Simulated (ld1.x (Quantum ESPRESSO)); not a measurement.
## Pu: what ld1.x (Quantum ESPRESSO) 7.5 does with a changed input

Command:

```bash
ld1.x < Pu.in > Pu.out
```

Input:

```
&input
   title='Pu', zed=94., rel=1, dft='noxc', iswitch=3,
   config='[Rn] 5f6 6d0 7s1.5 7p0',
   nld=4, rlderiv=3.25, eminld=-4.0, emaxld=5.0, deld=0.02
 /
 &inputp
   pseudotype=2, tm=.true., lloc=2,
   nlcc=.true., rcore=1.15,
   file_pseudopw='Pu.UPF', file_wfcaegen='ae.wfc', file_wfcncgen='nc.wfc', file_beta='beta', file_chi='chi'
 /
4
7S  1  0   1.50   0.00  3.00  3.00  0.0
6P  2  1   6.00   0.00  2.30  2.30  0.0
5F  4  3   6.00   0.00  1.70  1.70  0.0
6D  3  2   0.00   0.00  2.35  2.35  0.0
 &test
   configts(1)='5f6 6p6 6d0 7s1.5 7p0'
 /
```

Output:

```
Program LD1 v.7.5

 %%%%%%%%%%%%%%%%%%%%%%%%%%%%%%%%%%%%%%%%%%%%%%%%%%%%%%%%%%%%%%%%%%%%%%%%%%%%%%
     Error in routine set_dft_from_name (1):
     NOXC: unrecognized dft
 %%%%%%%%%%%%%%%%%%%%%%%%%%%%%%%%%%%%%%%%%%%%%%%%%%%%%%%%%%%%%%%%%%%%%%%%%%%%%%

     stopping ...
```

Question: This input was made by a single change from one that runs to its end. What was changed?

Answer: The change: functional typed as noxc. The program refuses the input: "set_dft_from_name: NOXC: unrecognized dft".
